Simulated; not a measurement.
Consider the ligand exchange at a Ge–N bond: `C[NH][GeH2][NH2]` + H–F → `C[NH][GeH2][F]` + NH₃.

Computed with an electronic-structure code on PBE0-D4/def2-TZVP structures; ΔE is electronic, products minus reactants. CCSD(T)/CBS adds triple-zeta CCSD(T) − MP2 to the extrapolated MP2 energy (def2 sets, frozen cores). This one scheme is used for every species. DFT in def2-TZVPP. HSE06 is defined as in plane-wave codes. For Ge outer-core shells are correlated without core-valence functions, which leaves a few kJ/mol of doubt a bond. Scalar relativity is left out up to krypton. Each species was taken in one conformer, which may not be the lowest.

`C[NH][GeH2][NH2]`:

Z-matrix (Å, degrees):
```
C
N 1 1.447
H 1 1.094 2 110.4
H 1 1.100 2 114.7 3 -121.9
H 1 1.094 2 109.5 3 117.4
Ge 2 1.828 1 120.7 3 -162.9
H 2 1.010 1 112.8 3 59.1
N 6 1.832 2 104.0 1 170.6
H 6 1.549 2 116.6 1 -74.0
H 6 1.547 2 104.7 1 47.2
H 8 1.010 6 115.1 2 163.2
H 8 1.010 6 114.9 2 -68.5
```

H–F:

Z-matrix (Å, degrees):
```
F
H 1 0.920
```

`C[NH][GeH2][F]`:

Z-matrix (Å, degrees):
```
C
N 1 1.450
H 1 1.097 2 113.8
H 1 1.094 2 110.4 3 122.0
H 1 1.093 2 109.6 3 -120.4
Ge 2 1.805 1 121.9 3 81.4
H 2 1.009 1 113.1 3 -63.2
F 6 1.754 2 111.6 1 -67.2
H 6 1.531 2 109.3 1 176.7
H 6 1.532 2 109.0 1 47.7
```

NH₃:

Z-matrix (Å, degrees):
```
N
H 1 1.013
H 1 1.013 2 107.1
H 1 1.013 2 107.1 3 -114.5
```

Is it downhill or uphill in electronic energy at CCSD(T)/CBS, and by how much? (Best estimate.)

Computed: Downhill: ΔE = -15.6 kcal/mol.

What do these levels give: B97M-V, ωB97X-V, ωB97M-V, B2PLYP, HSE06, RPA@PBE/def2-TZVPP, CCSD/def2-SVP, MP2/def2-TZVPP, SCS-MP2/def2-TZVPP, CCSD/def2-TZVPP, MP2/def2-QZVPP, MP2/CBS(def2)? (Estimate.)

The program gave: B97M-V -19.3, ωB97X-V -18.1, ωB97M-V -17.6, B2PLYP -18.2, HSE06 -16.9, RPA@PBE/def2-TZVPP -16.0, CCSD/def2-SVP -19.1, MP2/def2-TZVPP -15.3, SCS-MP2/def2-TZVPP -16.6, CCSD/def2-TZVPP -16.2, MP2/def2-QZVPP -15.3, MP2/CBS(def2) -15.0 kcal/mol.

What do rigid-rotor, harmonic-oscillator terms from PBE0-D4/def2-TZVP frequencies (298.15 K, 1 bar) make of the CCSD(T)/CBS value? (Best estimate.)

Computed: ΔZPE = +1.1 kcal/mol, ΔH = -14.7 kcal/mol, ΔS = 7 J/(mol·K), ΔG = -15.2 kcal/mol.

Largest T1 diagnostic among the species: 0.011.

From PBE to PBE0 (25 % exact exchange), in def2-TZVPP and without D4, ΔE moves by +0.9 kcal/mol. In def2-TZVPP, CCSD(T) changes the Hartree–Fock value by +4.0 kcal/mol (the triples alone add +0.3 kcal/mol) and MP2 changes it by +4.6 kcal/mol. At CCSD(T), def2-SVP lies −3.3 kcal/mol from the extrapolated value and def2-TZVPP −0.2 kcal/mol.

Wall-clock times of runs on species here (2 to 12 atoms): PBE0-D4/def2-TZVPP single point (4 runs), 0.15 to 2.4 s each on 2 to 4 threads; B97M-V/def2-TZVPP single point (4 runs), 0.45 to 7.5 s each on 2 to 4 threads; wB97M-V/def2-TZVPP single point (4 runs), 0.55 to 9.5 s each on 2 to 4 threads; CCSD(T)/def2-QZVPP single point (2 runs), 0.75 to 10 s each on 2 threads; MP2/def2-QZVPP single point (2 runs), 14 to 22 s each on 4 threads; PBE0-D4/def2-TZVP vibrational analysis (4 runs), 1.2 s to 1.9 min each on 2 to 4 threads. They ran on various AMD EPYC, Arm Neoverse and Intel Xeon processors (where recorded). Some hosts were shared, and the program was a development build.
